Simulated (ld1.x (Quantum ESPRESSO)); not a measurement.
iridium: TM pseudisation with PBEsol, fully relativistic reference atom.

The input file (ld1.x (Quantum ESPRESSO) 7.5):

```
&input
   title='Ir', zed=77., rel=2, dft='PBESOL', iswitch=3,
   config='[Xe] 4f14 5d7 6s0 6p0', rel_dist='average',
   nld=5, rlderiv=2.05, eminld=-11.0, emaxld=5.0, deld=0.04
 /
 &inputp
   pseudotype=2, tm=.true., lloc=-1, rcloc=1.85,
   nlcc=.false.,
   file_pseudopw='Ir.UPF', file_wfcaegen='ae.wfc', file_wfcncgen='nc.wfc', file_beta='beta', file_chi='chi'
 /
3
5S  1  0   2.00   0.00  1.45  1.45  0.0
5P  2  1   6.00   0.00  1.90  1.90  0.0
5D  3  2   7.00   0.00  1.60  1.60  0.0
 &test
   configts(1)='5s2 5p6 5d7 6s0 6p0'
 /
```

Command:

```bash
ld1.x < Ir.in > Ir.out
```

Output (shortened: banner, matrices, multipoles, cross overlaps and the repeated all-electron block are left out):

```
Program LD1 v.7.5
     --------------------------- All-electron run ----------------------------

     Ir
     dirac relativistic calculation

     atomic number is 77.00
     dft =PBESOL   lsd =0 sic =0 latt =0  beta=0.20 tr2=1.0E-14
     Exchange-correlation= PBESOL
                           (   1   4  10   8   0   0   0)
     mesh =1277 r(mesh) = 100.10249 a.u. xmin = -7.00 dx = 0.01250
     1 Ry =  13.60569312 eV, c = 137.03599908

     n l j   nl                  e(Ry)          e(Ha)          e(eV)
     Spin orbit split results
     1 0 0.5 1S 1( 2.00)     -5586.7639     -2793.3819    -76011.7949
     2 0 0.5 2S 1( 2.00)      -977.6581      -488.8291    -13301.7166
     2 1 0.5 2P 1( 2.00)      -936.5505      -468.2753    -12742.4192
     2 1 1.5 2P 1( 4.00)      -816.9746      -408.4873    -11115.5061
     3 0 0.5 3S 1( 2.00)      -229.6245      -114.8122     -3124.2004
     3 1 0.5 3P 1( 2.00)      -211.2219      -105.6109     -2873.8198
     3 1 1.5 3P 1( 4.00)      -185.0426       -92.5213     -2517.6325
     4 0 0.5 4S 1( 2.00)       -49.9802       -24.9901      -680.0157
     4 1 0.5 4P 1( 2.00)       -42.2213       -21.1107      -574.4504
     4 1 1.5 4P 1( 4.00)       -36.0226       -18.0113      -490.1124
     3 2 1.5 3D 1( 4.00)      -154.3316       -77.1658     -2099.7880
     3 2 2.5 3D 1( 6.00)      -148.6734       -74.3367     -2022.8050
     5 0 0.5 5S 1( 2.00)        -8.4869        -4.2435      -115.4703
     5 1 0.5 5P 1( 2.00)        -6.0501        -3.0250       -82.3157
     5 1 1.5 5P 1( 4.00)        -5.0489        -2.5244       -68.6933
     4 2 1.5 4D 1( 4.00)       -23.3102       -11.6551      -317.1510
     4 2 2.5 4D 1( 6.00)       -22.1597       -11.0798      -301.4975
     4 3 2.5 4F 1( 6.00)        -5.9867        -2.9934       -81.4536
     4 3 3.5 4F 1( 8.00)        -5.7574        -2.8787       -78.3332
     5 2 1.5 5D 1( 2.80)        -1.8547        -0.9274       -25.2346
     5 2 2.5 5D 1( 4.20)        -1.7575        -0.8788       -23.9120
     6 0 0.5 6S 1( 0.00)        -1.5781        -0.7890       -21.4710
     6 1 0.5 6P 1( 0.00)        -1.1014        -0.5507       -14.9852
     6 1 1.5 6P 1( 0.00)        -0.9974        -0.4987       -13.5708
     Averaged results
     1 0     1S 1( 2.00)     -5586.7639     -2793.3819    -76011.7949
     2 0     2S 1( 2.00)      -977.6581      -488.8291    -13301.7166
     2 1     2P 1( 6.00)      -856.8333      -428.4166    -11657.8104
     3 0     3S 1( 2.00)      -229.6245      -114.8122     -3124.2004
     3 1     3P 1( 6.00)      -193.7690       -96.8845     -2636.3616
     4 0     4S 1( 2.00)       -49.9802       -24.9901      -680.0157
     4 1     4P 1( 6.00)       -38.0888       -19.0444      -518.2251
     3 2     3D 1(10.00)      -150.9367       -75.4683     -2053.5982
     5 0     5S 1( 2.00)        -8.4869        -4.2435      -115.4703
     5 1     5P 1( 6.00)        -5.3826        -2.6913       -73.2341
     4 2     4D 1(10.00)       -22.6199       -11.3099      -307.7589
     4 3     4F 1(14.00)        -5.8557        -2.9278       -79.6705
     5 2     5D 1( 7.00)        -1.7964        -0.8982       -24.4410
     6 0     6S 1( 0.00)        -1.5781        -0.7890       -21.4710
     6 1     6P 1( 0.00)        -1.0321        -0.5160       -14.0423

     final scf error:  9.2E-15 reached in  30 iterations

     Etot =  -35703.908448 Ry,  -17851.954224 Ha, -485776.421629 eV

     Ekin =   40697.953844 Ry,   20348.976922 Ha,  553723.870729 eV
     Encl =  -89537.300754 Ry,  -44768.650377 Ha,-1218217.037125 eV
     Eh   =   13822.109382 Ry,    6911.054691 Ha,  188059.378565 eV
     Exc  =    -686.670919 Ry,    -343.335459 Ha,   -9342.633797 eV

     normalization and overlap integrals

     s(1S/1S) =  1.000000  <r> =   0.0174  <r2> =    0.0004  r(max) =   0.0108
     s(2S/2S) =  1.000000  <r> =   0.0730  <r2> =    0.0064  r(max) =   0.0627
     s(2P/2P) =  1.000000  <r> =   0.0602  <r2> =    0.0045  r(max) =   0.0465
     s(2P/2P) =  1.000000  <r> =   0.0685  <r2> =    0.0057  r(max) =   0.0533
     s(3S/3S) =  1.000000  <r> =   0.1900  <r2> =    0.0414  r(max) =   0.1749
     s(3P/3P) =  1.000000  <r> =   0.1801  <r2> =    0.0378  r(max) =   0.1643
     s(3P/3P) =  1.000000  <r> =   0.1954  <r2> =    0.0443  r(max) =   0.1793
     s(4S/4S) =  1.000000  <r> =   0.4233  <r2> =    0.2025  r(max) =   0.3990
     s(4P/4P) =  1.000000  <r> =   0.4267  <r2> =    0.2075  r(max) =   0.3990
     s(4P/4P) =  1.000000  <r> =   0.4605  <r2> =    0.2413  r(max) =   0.4247
     s(3D/3D) =  1.000000  <r> =   0.1705  <r2> =    0.0341  r(max) =   0.1396
     s(3D/3D) =  1.000000  <r> =   0.1752  <r2> =    0.0359  r(max) =   0.1432
     s(5S/5S) =  1.000000  <r> =   0.9788  <r2> =    1.0757  r(max) =   0.8880
     s(5P/5P) =  1.000000  <r> =   1.0646  <r2> =    1.2819  r(max) =   0.9453
     s(5P/5P) =  1.000000  <r> =   1.1635  <r2> =    1.5322  r(max) =   1.0317
     s(4D/4D) =  1.000000  <r> =   0.4720  <r2> =    0.2580  r(max) =   0.4195
     s(4D/4D) =  1.000000  <r> =   0.4833  <r2> =    0.2703  r(max) =   0.4301
     s(4F/4F) =  1.000000  <r> =   0.5315  <r2> =    0.3462  r(max) =   0.3940
     s(4F/4F) =  1.000000  <r> =   0.5392  <r2> =    0.3565  r(max) =   0.3990
     s(5D/5D) =  1.000000  <r> =   1.5910  <r2> =    2.9628  r(max) =   1.2760
     s(5D/5D) =  1.000000  <r> =   1.6458  <r2> =    3.1725  r(max) =   1.3083
     s(6S/6S) =  1.000000  <r> =   2.5464  <r2> =    7.2743  r(max) =   2.2394
     s(6P/6P) =  1.000000  <r> =   3.0464  <r2> =   10.4512  r(max) =   2.6345
     s(6P/6P) =  1.000000  <r> =   3.3039  <r2> =   12.2671  r(max) =   2.9116

     ------------------------ End of All-electron run ------------------------

     --------------------- Generating NC pseudopotential ---------------------

      Generating local potential from pseudized AE potential:
      Matching radius rcloc =   1.8500

      Local pseudo, rcloc= 1.833 Estimated cut-off energy=     7.07 Ry

     Fully relativistic calculation: |psi|^2

     Wfc 5S LC norm =  0.99947976 SC norm =  0.00052011 missing  0.00000012

     Wfc 5P LC norm =  0.99956087 SC norm =  0.00043897 missing  0.00000016

     Wfc 5P LC norm =  0.99962759 SC norm =  0.00037152 missing  0.00000090

     Wfc 5D LC norm =  0.99979998 SC norm =  0.00019990 missing  0.00000011

     Wfc 5D LC norm =  0.99981298 SC norm =  0.00018005 missing  0.00000698

      Wfc   5S  rcut= 1.464  Using Troullier-Martins method

      Wfc   5P  rcut= 1.880  Using Troullier-Martins method

      Wfc   5P  rcut= 1.880  Using Troullier-Martins method

      Wfc   5D  rcut= 1.618  Using Troullier-Martins method

      Wfc   5D  rcut= 1.618  Using Troullier-Martins method

     ------------------- End of pseudopotential generation -------------------

     Computing logarithmic derivative in   2.03901
     Message from routine run_pseudo:
     Warning: convergence not achieved

       Warning: n=2, l=0 expected 1 nodes, found 2
       Setting wfc to zero for this iteration
       (This warning will only be printed once per wavefunction)

     Computing logarithmic derivative in   2.03901
     Computing the partial wave expansion
     R is outside the sphere for l=    0 j= 0.50
     R is outside the sphere for l=    1 j= 0.50
     R is outside the sphere for l=    1 j= 1.50
     R is outside the sphere for l=    2 j= 1.50
     R is outside the sphere for l=    2 j= 2.50

     ---------------------- Testing the pseudopotential ----------------------

     Ir
     dirac relativistic calculation

     atomic number is 77.00   valence charge is 17.00
     dft =PBESOL   lsd =0 sic =0 latt =0  beta=0.20 tr2=1.0E-14
     mesh =1277 r(mesh) = 100.10249 xmin = -7.00 dx = 0.01250

     n l  j  nl             e AE (Ry)       e PS (Ry)    De AE-PS (Ry)
     1 0 0.5 5S   1( 2.00)       -8.48691       -8.48691       -0.00000
     2 1 0.5 5P   1( 2.00)       -6.05009       -6.05009       -0.00000
     2 1 1.5 5P   1( 4.00)       -5.04887       -5.04887        0.00000
     3 2 1.5 5D   1( 2.80)       -1.85471       -1.85469       -0.00002
     3 2 2.5 5D   1( 4.20)       -1.75750       -1.75752        0.00002
     2 0 0.5 6S   1( 0.00)       -1.57809       -1.57809        0.00000
     3 1 0.5 6P   1( 0.00)       -1.10139       -1.11595        0.01456  !
     3 1 1.5 6P   1( 0.00)       -0.99744       -1.03159        0.03415  !

     eps = 2.9E-11  iter =201

     Etot =  -35703.908448 Ry,  -17851.954224 Ha, -485776.421629 eV
     Etotps =  -209.064655 Ry,    -104.532328 Ha,   -2844.469542 eV

     Ekin =      64.121771 Ry,      32.060885 Ha,     872.421137 eV
     Encl =    -396.356899 Ry,    -198.178449 Ha,   -5392.710329 eV
     Ehrt =     153.166114 Ry,      76.583057 Ha,    2083.931142 eV
     Ecxc =     -19.297384 Ry,      -9.648692 Ha,    -262.554284 eV
     Epseu=     -10.698258 Ry,      -5.349129 Ha,    -145.557209 eV

     ---------------------- End of pseudopotential test ----------------------
```

Note: ghost state, extra bound levels that the all-electron valence spectrum of the same l lacks: s at -162.6 eV. A true bound ghost makes a file unfit for plane-wave use.

Generation and configuration tests took about 6 s on one core of a shared server CPU.

Transferability test of the new file with ld1.x, input:

```
&input
   title='Ir', zed=77., rel=2, dft='PBESOL', iswitch=2,
   config='[Xe] 4f14 5d7 6s0 6p0', rel_dist='average'
 /
 &test
   file_pseudo='Ir.UPF', nconf=8,
   configts(1)='5s2 5p6 5d7 6s0 6p0',
   configts(2)='5s2 5p6 5d7 6s2 6p0',
   configts(3)='5s2 5p6 5d7 6s1 6p0',
   configts(4)='5s2 5p6 5d6 6s0 6p0',
   configts(5)='5s2 5p6 5d7 6s1.5 6p0',
   configts(6)='5s2 5p6 5d7 6s0 6p1',
   configts(7)='5s2 5p6 5d7.5 6s1.5 6p0',
   configts(8)='5s2 5p6 5d6 6s2 6p0'
 /
```

```bash
ld1.x < Ir.test.in > Ir.test.out
```

Pseudopotential blocks of its output, shortened (energy terms left out; the distinct warnings before each block abridged to one line each):

```
     Warning: convergence not achieved
     Warning: n=2, l=0 expected 1 nodes, found 2
     ---------------------- Testing the pseudopotential ----------------------

     n l  j  nl             e AE (Ry)       e PS (Ry)    De AE-PS (Ry)
     1 0 0.5 5S   1( 2.00)       -8.48691       -8.48691       -0.00000
     2 1 0.5 5P   1( 2.00)       -6.05009       -6.05009       -0.00000
     2 1 1.5 5P   1( 4.00)       -5.04887       -5.04887        0.00000
     3 2 1.5 5D   1( 2.80)       -1.85471       -1.85469       -0.00002
     3 2 2.5 5D   1( 4.20)       -1.75750       -1.75752        0.00002
     2 0 0.5 6S   1( 0.00)       -1.57809       -1.57809        0.00000
     3 1 0.5 6P   1( 0.00)       -1.10139       -1.11595        0.01456  !
     3 1 1.5 6P   1( 0.00)       -0.99744       -1.03159        0.03415  !

     eps = 3.6E-11  iter =201

     Etot =  -35703.908448 Ry,  -17851.954224 Ha, -485776.421629 eV
     Etotps =  -209.064655 Ry,    -104.532328 Ha,   -2844.469542 eV

     ---------------------- End of pseudopotential test ----------------------

          BEWARE! Errors in PS-KS equations
     Warning: n=1, l=0 expected 0 nodes, found 1
     Warning: n=2, l=1 expected 0 nodes, found 1
     Warning: n=3, l=1 expected 1 nodes, found 3
     ---------------------- Testing the pseudopotential ----------------------

     n l  j  nl             e AE (Ry)       e PS (Ry)    De AE-PS (Ry)
     1 0 0.5 5S   1( 2.00)       -7.18825       -8.69465        1.50639  !
     2 1 0.5 5P   1( 2.00)       -4.74957       -0.00972       -4.73985  !
     2 1 1.5 5P   1( 4.00)       -3.74693       -0.00695       -3.73998  !
     3 2 1.5 5D   1( 2.80)       -0.58310       -0.00000       -0.58309  !
     3 2 2.5 5D   1( 4.20)       -0.49287       -0.00000       -0.49286  !
     2 0 0.5 6S   1( 2.00)       -0.46910       -0.04222       -0.42688  !
     3 1 0.5 6P   1( 0.00)       -0.12032       -0.12032        0.00000
     3 1 1.5 6P   1( 0.00)       -0.07577       -0.07577        0.00000

     eps = 1.8E-15  iter = 39

     Etot =  -35705.925080 Ry,  -17852.962540 Ha, -485803.859312 eV
     Etotps =   -17.520998 Ry,      -8.760499 Ha,    -238.385323 eV
     dEtot_ae =      -2.016632 Ry
     dEtot_ps =     191.543657 Ry,   Delta E=    -193.560290 Ry

     ---------------------- End of pseudopotential test ----------------------

          Warning: convergence not achieved
     ---------------------- Testing the pseudopotential ----------------------

     n l  j  nl             e AE (Ry)       e PS (Ry)    De AE-PS (Ry)
     1 0 0.5 5S   1( 2.00)       -7.79983       -8.48691        0.68708  !
     2 1 0.5 5P   1( 2.00)       -5.36240       -6.05009        0.68770  !
     2 1 1.5 5P   1( 4.00)       -4.36095       -5.04887        0.68792  !
     3 2 1.5 5D   1( 2.80)       -1.18611       -1.85469        0.66858  !
     3 2 2.5 5D   1( 4.20)       -1.09278       -1.75752        0.66474  !
     2 0 0.5 6S   1( 1.00)       -1.00078       -1.00078        0.00000
     3 1 0.5 6P   1( 0.00)       -0.58289       -0.43801       -0.14488  !
     3 1 1.5 6P   1( 0.00)       -0.50670       -0.41810       -0.08860  !

     eps = 3.2E-11  iter =201

     Etot =  -35705.194725 Ry,  -17852.597363 Ha, -485793.922332 eV
     Etotps =  -210.065440 Ry,    -105.032720 Ha,   -2858.085912 eV
     dEtot_ae =      -1.286278 Ry
     dEtot_ps =      -1.000785 Ry,   Delta E=      -0.285493 Ry

     ---------------------- End of pseudopotential test ----------------------

          Warning: convergence not achieved
     ---------------------- Testing the pseudopotential ----------------------

     n l  j  nl             e AE (Ry)       e PS (Ry)    De AE-PS (Ry)
     1 0 0.5 5S   1( 2.00)       -9.50643       -9.50813        0.00170
     2 1 0.5 5P   1( 2.00)       -7.05924       -7.06130        0.00205
     2 1 1.5 5P   1( 4.00)       -6.04482       -6.04675        0.00193
     3 2 1.5 5D   1( 2.40)       -2.77611       -2.77652        0.00041
     3 2 2.5 5D   1( 3.60)       -2.66896       -2.66934        0.00039
     2 0 0.5 6S   1( 0.00)       -2.30514       -2.30514        0.00000
     3 1 0.5 6P   1( 0.00)       -1.75372       -1.77625        0.02252  !
     3 1 1.5 6P   1( 0.00)       -1.61388       -1.67030        0.05642  !

     eps = 3.8E-11  iter =201

     Etot =  -35701.661658 Ry,  -17850.830829 Ha, -485745.852493 eV
     Etotps =  -206.817716 Ry,    -103.408858 Ha,   -2813.898375 eV
     dEtot_ae =       2.246790 Ry
     dEtot_ps =       2.246939 Ry,   Delta E=      -0.000149 Ry

     ---------------------- End of pseudopotential test ----------------------

          Warning: convergence not achieved
     ---------------------- Testing the pseudopotential ----------------------

     n l  j  nl             e AE (Ry)       e PS (Ry)    De AE-PS (Ry)
     1 0 0.5 5S   1( 2.00)       -7.48346       -8.48691        1.00346  !
     2 1 0.5 5P   1( 2.00)       -5.04545       -6.05009        1.00464  !
     2 1 1.5 5P   1( 4.00)       -4.04351       -5.04887        1.00536  !
     3 2 1.5 5D   1( 2.80)       -0.87519       -1.85469        0.97950  !
     3 2 2.5 5D   1( 4.20)       -0.78351       -1.75752        0.97401  !
     2 0 0.5 6S   1( 1.50)       -0.72805       -0.72805        0.00000
     3 1 0.5 6P   1( 0.00)       -0.34254       -0.43801        0.09547  !
     3 1 1.5 6P   1( 0.00)       -0.28115       -0.23343       -0.04772  !

     eps = 7.7E-13  iter =201

     Etot =  -35705.626427 Ry,  -17852.813213 Ha, -485799.795926 eV
     Etotps =  -210.156735 Ry,    -105.078368 Ha,   -2859.328049 eV
     dEtot_ae =      -1.717979 Ry
     dEtot_ps =      -1.092080 Ry,   Delta E=      -0.625899 Ry

     ---------------------- End of pseudopotential test ----------------------

          Warning: convergence not achieved
     ---------------------- Testing the pseudopotential ----------------------

     n l  j  nl             e AE (Ry)       e PS (Ry)    De AE-PS (Ry)
     1 0 0.5 5S   1( 2.00)       -7.91997       -7.90161       -0.01836  !
     2 1 0.5 5P   1( 2.00)       -5.48253       -5.46526       -0.01727  !
     2 1 1.5 5P   1( 4.00)       -4.48076       -4.46457       -0.01619  !
     3 2 1.5 5D   1( 2.80)       -1.29548       -1.28265       -0.01282  !
     3 2 2.5 5D   1( 4.20)       -1.20045       -1.18801       -0.01244  !
     2 0 0.5 6S   1( 0.00)       -1.07827       -1.07827        0.00000
     3 1 0.5 6P   1( 0.33)       -0.64934       -0.65312        0.00378
     3 1 1.5 6P   1( 0.67)       -0.56884       -0.58623        0.01739  !

     eps = 2.7E-13  iter =201

     Etot =  -35704.719088 Ry,  -17852.359544 Ha, -485787.450950 eV
     Etotps =  -209.895049 Ry,    -104.947524 Ha,   -2855.767619 eV
     dEtot_ae =      -0.810640 Ry
     dEtot_ps =      -0.830393 Ry,   Delta E=       0.019753 Ry

     ---------------------- End of pseudopotential test ----------------------

          BEWARE! Errors in PS-KS equations
     ---------------------- Testing the pseudopotential ----------------------

     n l  j  nl             e AE (Ry)       e PS (Ry)    De AE-PS (Ry)
     1 0 0.5 5S   1( 2.00)       -7.09204       -6.09829       -0.99375  !
     2 1 0.5 5P   1( 2.00)       -4.65665       -0.02136       -4.63529  !
     2 1 1.5 5P   1( 4.00)       -3.65811       -0.00900       -3.64911  !
     3 2 1.5 5D   1( 3.00)       -0.51615       -0.00000       -0.51615  !
     3 2 2.5 5D   1( 4.50)       -0.42891       -0.00000       -0.42891  !
     2 0 0.5 6S   1( 1.50)       -0.43981       -0.03958       -0.40023  !
     3 1 0.5 6P   1( 0.00)       -0.10514       -0.10514        0.00000
     3 1 1.5 6P   1( 0.00)       -0.06504       -0.06504        0.00000

     eps = 4.5E-15  iter = 43

     Etot =  -35705.945933 Ry,  -17852.972966 Ha, -485804.143025 eV
     Etotps =   -12.334683 Ry,      -6.167341 Ha,    -167.821909 eV
     dEtot_ae =      -2.037485 Ry
     dEtot_ps =     196.729972 Ry,   Delta E=    -198.767457 Ry

     ---------------------- End of pseudopotential test ----------------------

          Warning: convergence not achieved
     ---------------------- Testing the pseudopotential ----------------------

     n l  j  nl             e AE (Ry)       e PS (Ry)    De AE-PS (Ry)
     1 0 0.5 5S   1( 2.00)       -8.03032       -9.50813        1.47781  !
     2 1 0.5 5P   1( 2.00)       -5.58453       -7.06130        1.47677  !
     2 1 1.5 5P   1( 4.00)       -4.57283       -6.04675        1.47393  !
     3 2 1.5 5D   1( 2.40)       -1.35044       -2.77652        1.42607  !
     3 2 2.5 5D   1( 3.60)       -1.25120       -2.66934        1.41815  !
     2 0 0.5 6S   1( 2.00)       -1.08055       -1.08055        0.00000
     3 1 0.5 6P   1( 0.00)       -0.63778       -0.80168        0.16390  !
     3 1 1.5 6P   1( 0.00)       -0.55222       -0.71789        0.16567  !

     eps = 6.6E-12  iter =201

     Etot =  -35705.025597 Ry,  -17852.512798 Ha, -485791.621215 eV
     Etotps =  -208.978810 Ry,    -104.489405 Ha,   -2843.301555 eV
     dEtot_ae =      -1.117149 Ry
     dEtot_ps =       0.085845 Ry,   Delta E=      -1.202994 Ry

     ---------------------- End of pseudopotential test ----------------------
```
